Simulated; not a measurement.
Neutral hydrogen, configuration 1s0.5 2p0.5 (fractional occupations, a model configuration). Calculated with a radial shooting solver on a logarithmic mesh with Libxc functionals: Dirac Kohn-Sham, LDA (Slater exchange, Perdew-Wang correlation), spin-unpolarised, spherical densities, point nucleus; open shells fill j = l - 1/2 first.

Normalised radial functions P(r) = r R(r) (large component), r in bohr:

```
   r/bohr * 2s1/2 (the largest magnitude, 0.386, reaches the edge; | marks zero)
  0.05513                             | *
  0.06734                             | *
  0.08225                             |  *
   0.1005                             |  *
   0.1217                             |   *
   0.1487                             |    *
   0.1816                             |    *
     0.22                             |     *
   0.2687                             |      *
   0.3282                             |       *
   0.4009                             |        *
   0.4858                             |         *
   0.5933                             |          *
   0.7247                             |           *
   0.8851                             |          *
    1.072                             |          *
     1.31                             |        *
      1.6                             |     *
    1.954                             |*
    2.368                         *   |
    2.892                   *         |
    3.532             *               |
     4.28       *                     |
    5.228   *                         |
    6.385  *                          |
    7.799    *                        |
    9.449        *                    |
    11.54               *             |
     14.1                     *       |
    17.22                         *   |
    20.86                            *|
    25.48                             *
```

2s1/2 (empty): eigenvalue -1.212 eV, 1 radial node at r = 2.06 bohr, <r> = 7.48 bohr, 90 % of the charge inside 11.4 bohr.

The calculation behind this took 0.07 s of wall time on one thread (processor not recorded).
